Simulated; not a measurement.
Program: an electronic-structure code.

Input file:

```yaml
crystal:
  periodic: [false, false, false]
  atoms:
    - { symbol: Si, position_ang: [0.067451, -0.032753, 0.062046] }
    - { symbol: Si, position_ang: [0.003555, 0.025847, 2.43602] }
    - { symbol: H, position_ang: [-1.383135, 0.411577, 2.92748] }
    - { symbol: H, position_ang: [0.132271, -1.50983, 2.668886] }
    - { symbol: H, position_ang: [0.73074, 0.820496, 3.577468] }
    - { symbol: C, position_ang: [1.850115, 0.043765, -0.64295] }
    - { symbol: H, position_ang: [2.478779, -0.743212, -0.139007] }
    - { symbol: H, position_ang: [1.893327, 0.076408, -1.750581] }
    - { symbol: H, position_ang: [2.232303, 1.126477, -0.301912] }
    - { symbol: C, position_ang: [-0.953187, 1.451832, -0.58818] }
    - { symbol: H, position_ang: [-2.028361, 1.518512, -0.415929] }
    - { symbol: H, position_ang: [-0.609843, 2.322122, -0.020834] }
    - { symbol: H, position_ang: [-0.775249, 1.628668, -1.662034] }
    - { symbol: O, position_ang: [-0.603736, -1.449252, -0.882212] }
    - { symbol: H, position_ang: [-1.319372, -2.052684, -0.571955] }
basis:
  gaussian: { orbitals: "6-31G" }
hamiltonian:
  xc: pbe0
md:
  timestep: 0.5
  n_steps: 25
  ensemble: nvt_langevin
  temperature: 200.0
  initial_velocities: maxwell_boltzmann
  seed: 969092
  temperature_schedule: [{ n_steps: 500, end_temperature: 100.0 }]
```

Run as:

```bash
$ dft run input.yaml --threads 1 --pin off --max-ram 2048MiB --backend cpu --events-out ev --progress --plain --runs-dir out
```

**Question.** What does the program answer?

**Answer.** The input was rejected before any iteration.

```
Error: invalid value for `md.temperature_schedule`: takes 500 steps (the sum of its n_steps), more than the run's md.n_steps: 25 — raise that, or shorten the schedule
```

Timing: the PBE0/6-31G dynamics run behind this (15 atoms in its input) lasted 0.02 s of wall time on one thread of Intel Xeon 6975P-C (Granite Rapids). The host was shared, so the time is rough. The program was a development build.
